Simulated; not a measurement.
Polarisabilities and homonuclear dispersion coefficients (atomic units). Level of theory: scalar-relativistic Kohn-Sham, LDA (Slater exchange, VWN5 correlation), spin-polarised, spherical densities, finite nucleus; Fermi nuclear charge, rms radius of each element as measured or else 0.836 A^(1/3) + 0.57 fm (a radial shooting solver on a logarithmic mesh with Libxc functionals). Response by self-consistent Sternheimer equations with the Hartree and adiabatic LDA kernel, the relativistic mass of each level held fixed and spin-orbit coupling left out. "Uncoupled" leaves out the induced potential. Quadrupole and octupole values are given only where no p, d or f shell is open.

species  configuration  alpha1 (bohr^3)  alpha1, uncoupled  alpha2 (bohr^5)  alpha3 (bohr^7)     C6     C8  recommended alpha1
Kr                [Kr]            18.06              27.77            110.9             1512  140.8   4542      16.78 +/- 0.02
Rb+               [Kr]            9.458              14.83            38.40            334.8  57.56   1277                   -
Sr2+              [Kr]            5.931              9.378            18.02            115.2  29.51  501.4                   -
Zr4+              [Kr]            2.987              4.743            5.924            24.21  10.75  122.7                   -
Nb5+              [Kr]            2.273              3.608            3.799            13.01  7.140  69.39                   -
Mo6+              [Kr]            1.783              2.826            2.556            7.485  4.944  41.58                   -
Tc7+              [Kr]            1.431              2.264            1.784            4.536  3.537  26.07                   -
Ru8+              [Kr]            1.170              1.847            1.282            2.865  2.599  16.96                   -

Recommended values: Schwerdtfeger and Nagle, table of static dipole polarisabilities (2023 update), measured or computed.

Run times: 8 timed runs behind this took 0.85 to 4.2 s of wall time each (median 0.87 s), on one thread (processor not recorded).
